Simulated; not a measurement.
The numbers below are computed, except where a source is named.
Charge is removed step by step from the 6p (averaged over the sub-levels emptied) level of Pa+, starting from [Rn] 5f2 7s2. Level of theory: Dirac Kohn-Sham, PBEsol, spin-unpolarised, spherical densities, finite nucleus; open shells are shared between the two j in proportion to 2j + 1; Fermi nuclear charge, rms radius 5.6995 fm (a radial shooting solver on a logarithmic mesh with Libxc functionals).

| removed (e) | E - E(0) (eV) | eigenvalue (eV) | E minus straight line (eV) |
|---|---|---|---|
| 0 | 0.000 | -30.253 | 0.000 |
| 0.25 | 7.870 | -32.721 | -0.952 |
| 0.5 | 16.366 | -35.251 | -1.278 |
| 0.75 | 25.500 | -37.837 | -0.966 |
| 1 | 35.288 | -40.473 | 0.000 |

Removing the whole electron costs 35.288 eV by Delta-SCF, against 30.253 eV from minus the eigenvalue at the starting occupation. Slater's transition state (half an electron removed) gives 35.251 eV. Integrating minus the eigenvalue over the occupation (Janak's theorem) gives 35.288 eV. The mean slope of the eigenvalue, de/dn, is 10.2 eV per electron.

Cost: 5 timed runs behind this took 0.22 to 0.23 s of wall time each (median 0.22 s), on one thread (processor not recorded).
